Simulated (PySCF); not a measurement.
**Dipole response of Rn⁷⁰⁺ (radon, charge +70)**

[Ne] 3s2 3p4, high-spin 3P determinant. Computed with PySCF 2.14 in an even-tempered Gaussian basis (16 s from 21 bohr⁻², ratio 2.5; 10 p from 28 bohr⁻², ratio 2.5; 4 d from 110 bohr⁻², ratio 2.7; 4 f from 170 bohr⁻², ratio 2.7), with no relativity, point nucleus. Coupled (time-dependent) response in atomic units; α is the mean over directions.

```
method  mean α (bohr³)                   α xx, yy, zz  C₆ (like pair)      S(−4)
   UHF        0.002101  0.002832, 0.0006386, 0.002832       4.043e-05  3.081e-05
  PBE0        0.002073  0.002786, 0.0006464, 0.002786       3.921e-05  3.193e-05
```

S(−4) is the Cauchy moment in α(ω) = α(0) + S(−4) ω² + …

Spin-orbit coupling is absent.

α(iu) at UHF:

| u (hartree) | α(iu) (bohr³) |
| --- | --- |
| 0 | 0.002100 |
| 1.00 | 0.002070 |
| 2.00 | 0.001986 |
| 4.00 | 0.001727 |
| 6.00 | 0.001453 |
| 8.00 | 0.001227 |
| 10.0 | 0.001054 |
| 15.0 | 0.0007794 |
| 20.0 | 0.0006199 |
| 30.0 | 0.0004349 |
| 50.0 | 0.0002643 |

A single London oscillator, α(iu) = α/(1 + u²/ω²), gives C₆ = (3/4) ω α². Matching the computed C₆ needs ω = 4 × 4.043e-05 / (3 × 0.002101²) = 12.2 hartree.

For an ion, C₆ is the dispersion term alone; charge-induced terms of lower order in 1/R come first.

The components differ because the open shell of this determinant is not spherical; for a pure term their mean is the scalar polarisability.

A non-relativistic calculation at this Z misses sizeable relativistic shifts. Spin-orbit coupling is strong in this species (close to jj coupling), so the high-spin LS determinant is a model state, not a physical level.
